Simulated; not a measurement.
# Worked example: the barrier

An elementary step of C2H7BFN, singlet (C₂H₇BFN ([CH3][N]([CH3])[BH][F]) → C₂H₆BN ([CH3][N]1[BH][CH2]1) + HF; bonds formed: B1–C5, F2–H6; bonds broken: B1–F2, C5–H6). “Start” is the structure reached by relaxing down from the saddle towards the reactants; PBE0-D4/def2-TZVP structures. The saddle:

```json
{"atom": "B1", "x (Å)": "-0.2090", "y (Å)": "-0.6271", "z (Å)": "-0.9255"}
{"atom": "F2", "x (Å)": "1.1176", "y (Å)": "-1.4218", "z (Å)": "-1.7573"}
{"atom": "N3", "x (Å)": "0.0860", "y (Å)": "-0.2955", "z (Å)": "0.3851"}
{"atom": "C4", "x (Å)": "-0.7151", "y (Å)": "0.0260", "z (Å)": "1.5311"}
{"atom": "C5", "x (Å)": "0.6653", "y (Å)": "0.6994", "z (Å)": "-0.5268"}
{"atom": "H6", "x (Å)": "1.1416", "y (Å)": "-0.3348", "z (Å)": "-1.5879"}
{"atom": "H7", "x (Å)": "-1.1584", "y (Å)": "-0.8496", "z (Å)": "-1.5976"}
{"atom": "H8", "x (Å)": "-1.2216", "y (Å)": "-0.8772", "z (Å)": "1.8762"}
{"atom": "H9", "x (Å)": "-1.4772", "y (Å)": "0.7859", "z (Å)": "1.3121"}
{"atom": "H10", "x (Å)": "-0.0887", "y (Å)": "0.3958", "z (Å)": "2.3466"}
{"atom": "H11", "x (Å)": "0.1223", "y (Å)": "1.6365", "z (Å)": "-0.6720"}
{"atom": "H12", "x (Å)": "1.7373", "y (Å)": "0.8625", "z (Å)": "-0.3837"}
```

Program: an electronic-structure code. Basis: def2-TZVPP and def2-QZVPP. Cores are frozen in the correlated methods.

Energies in eV:

| quantity | saddle | start |
| --- | --- | --- |
| Hartree–Fock, triple zeta (X = 3) | -7031.32435 | -7036.41983 |
| Hartree–Fock, quadruple zeta (X = 4) | -7031.65125 | -7036.75271 |
| MP2 correlation, X = 3 | -25.67187 | -24.79522 |
| MP2 correlation, X = 4 | -27.52037 | -26.63247 |
| CCSD(T) correlation, X = 3 | -27.52876 | -26.75663 |

(1) Work out the barrier at the basis limit: extrapolate Hartree–Fock as E(X) = E∞ + A exp(−7.88 √X) and the MP2 correlation as E(X) = E∞ + B X^−2.97 (the exponents that Neese and Valeev fitted for def2-TZVPP and QZVPP), then add CCSD(T) − MP2 in triple zeta.

No T1 diagnostic of these runs exceeds 0.013.

Results:

(1) Each step is linear, so take the differences first (saddle − start): Hartree–Fock 5.09548 (X = 3) and 5.10146 (X = 4); MP2 correlation -0.87665 and -0.88790; CCSD(T) correlation -0.77213.
Two points give E∞ = E(4) + w [E(4) − E(3)], with w = 1/(exp(7.88 (2 − √3)) − 1) = 0.1377 for Hartree–Fock and w = 1/((4/3)^2.97 − 1) = 0.7407 for the correlation.
Hartree–Fock: 5.10146 + 0.1377 × 0.00598 = 5.1023 eV.
MP2 correlation: -0.88790 + 0.7407 × (-0.01125) = -0.8962 eV.
CCSD(T) − MP2: -0.77213 − (-0.87665) = 0.1045 eV.
Sum: 5.1023 + (-0.8962) + 0.1045 = 4.3106 eV, or 99.40 kcal/mol. Plain CCSD(T) in triple zeta gives 4.3234 eV, so the larger basis shifts the result by -0.0128 eV.

Labels in which every atom is bracketed show which atoms are joined, not bond orders.

For scale, one of the runs: CCSD(T)/def2-TZVPP, 253 basis functions, launched by `dft run in.yaml --threads 4 --pin off --events-out ev --progress --plain --max-ram 9574MiB`. The run took 2.5 min on 4 CPU threads of an Arm Neoverse V2 (shared host), with 6 GiB of host memory at its peak.
